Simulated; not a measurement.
## Two structures, one formula

Two relaxed structures of C$_{2}$H$_{4}$BS (charge -1), singlet (PBE0-D4/def2-TZVPD; forces vanish, vibrations not checked).

A:

```tsv
atom	x (Å)	y (Å)	z (Å)
B1	0.4354	1.2550	0.0459
C2	0.0727	-0.2363	-0.0936
C3	-0.7400	-1.2710	0.1176
S4	1.6184	-0.0720	-0.9045
H5	-0.0886	2.0687	-0.6854
H6	0.8878	1.6648	1.0940
H7	-1.6730	-1.1336	0.6607
H8	-0.5129	-2.2754	-0.2347
```

B:

```xyz
8
angstrom
B 0.3870 1.2126 -0.0405
C -0.5680 -0.0088 0.2003
C -1.3109 -0.9471 0.4081
S 2.1168 0.6473 -0.7656
H -0.0593 1.9517 -0.9042
H 0.5596 1.8326 0.9969
H -1.9550 -1.7763 0.5803
H 2.5337 -0.1242 0.2526
```

Basis: def2-TZVPPD; cores frozen in the correlated methods. B3LYP uses VWN-RPA correlation.

Problem. Which structure is lower at CCSD(T), and by how much? (An estimate is asked for; the value comes from the calculation.)

Solution. By the calculation: A, by 4.41 kcal/mol (electronic energy, against the other). By their contacts, A is C₂H₄BS ([CH2][C]1[BH2][S]1), total charge -1 and B is C₂H₄BS ([CH][C][BH2][SH]), total charge -1.

All methods give the same order:

| method | E(B) − E(A) (kcal/mol) |
| --- | --- |
| PBE-D4 | 11.31 |
| r2SCAN-D4 | 10.16 |
| PBE0-D4 | 10.86 |
| B3LYP-D4 | 6.60 |
| wB97M-V | 5.91 |
| HF | 0.44 |
| MP2 | 5.33 |
| CCSD | 3.41 |
| CCSD(T) | 4.41 |

T1 diagnostic: at most 0.015.

Labels in which every atom is bracketed show which atoms are joined, not bond orders.

For scale, one of the runs: CCSD(T)/def2-TZVPPD, 230 basis functions, launched by `dft run in.yaml --threads 2 --pin off --events-out ev --progress --plain --max-ram 4352MiB`. Time: 110 s of wall clock on 2 CPU threads of an Arm Neoverse V2; the host was shared. Peak host memory: 3.8 GiB.
